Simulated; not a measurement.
Final energies of W(O)F4 in kcal/mol relative to the state "singlet", each level at its own relaxed geometry (unnamed code in def2-TZVP with def2 ECPs; open shells unrestricted; singlets unrestricted at PBE, unrestricted at r2SCAN, unrestricted at B3LYP (VWN5), unrestricted at PBE0). Saddle points were followed down their imaginary modes. A star marks a level that ends at another structure (bonds, symmetry or shape) than PBE0. Multiplicity 5 is not shown (unconverged, doubtful, dissociated or too high). These are local relaxations, not a global search. The singlet stayed in a trigonal-bipyramidal local minimum, whereas gas-phase WOF4 is known to be square pyramidal (C4v), so the triplet energies are measured from this isomer and not from the molecule's ground-state structure.

The multiplicity alone is fixed; the levels may sit in different spatial states of the open shells.

The structure taken as zero, at PBE0/def2-TZVP with def2 ECPs:

```xyz
6

W      0.0733    -0.0419     0.0679
O      1.2220    -0.6973     1.1312
F     -1.2244     0.6994    -1.1335
F      0.0828     1.6084     0.8469
F      1.0791    -0.3330    -1.4267
F     -1.2329    -1.2355     0.5144
```
Charge 0, spin multiplicity 1.

```json
[
 {"state": "singlet", "ends at PBE0 as": "bonds of the start, trigonal bipyramidal, trans F/O (C3v)", "PBE": "0.0", "r2SCAN": "0.0", "B3LYP (VWN5)": "0.0", "PBE0": "0.0"},
 {"state": "triplet", "ends at PBE0 as": "bonds of the start, distorted trigonal bipyramidal, trans F/F (C2v)", "PBE": "75.7*", "r2SCAN": "71.2*", "B3LYP (VWN5)": "67.4", "PBE0": "67.4"}
]
```

* triplet, PBE: same bonds, five-coordinate with largest angles of 156° and 128°, trans F/F (C2); against PBE0: sorted bond angles differing by up to 25°.
* triplet, r2SCAN: same bonds, five-coordinate with largest angles of 155° and 130°, trans F/F (C2); against PBE0: sorted bond angles differing by up to 23°.

Spin–orbit coupling is left out, which matters for heavy atoms.
